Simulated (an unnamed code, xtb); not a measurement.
## A geometry optimisation of C2OSn with r2SCAN-D4/def2-SVP

The starting geometry of this gas-phase singlet has its atoms placed at random.

```yaml
atoms:
  - { symbol: C, position_ang: [0.5952, 0.9631, -0.7093] }
  - { symbol: C, position_ang: [-0.3995, -1.2009, -0.2319] }
  - { symbol: O, position_ang: [-0.4316, 1.7291, -0.2376] }
  - { symbol: Sn, position_ang: [0.3701, 0.3962, 1.0413] }
```

Question: Guess where an optimisation with r2SCAN-D4/def2-SVP ends from this start.

Answer: It ends as `O=C=[C]=[Sn]`. Distances that change by over a tenth: C1–O3 (1.37 → 1.18 Å), C2–Sn4 (2.18 → 1.96 Å). Contacts that open: C1–Sn4 (1.85 → 3.25 Å), O3–Sn4 (2.01 → 4.43 Å). Contacts that close: C1–C2 (2.43 → 1.30 Å).

The energy falls by 9.80 eV over 16 steps:

```csv
step,E − E(last) (eV)
1,9.803
3,6.105
4,5.019
6,1.846
8,0.891
9,0.612
11,0.234
13,0.051
14,0.006
16,0.000
```

Final geometry (Å):

```tsv
atom	x (Å)	y (Å)	z (Å)
C	-0.0552	1.0072	-0.6816
C	0.0770	0.1877	0.3176
O	-0.1735	1.7481	-1.5862
Sn	0.2859	-1.0555	1.8126
```

From the same start GFN2-xTB reaches the same bonding as this run.

From so rough a start the end depends on the optimiser's path, so another program may land elsewhere. No frequencies were run, so the end isn't proven a minimum. Atoms past krypton carry core potentials, without spin–orbit terms. Run with the unnamed code, 37 s on 1 thread of Arm Neoverse V1 (shared host).
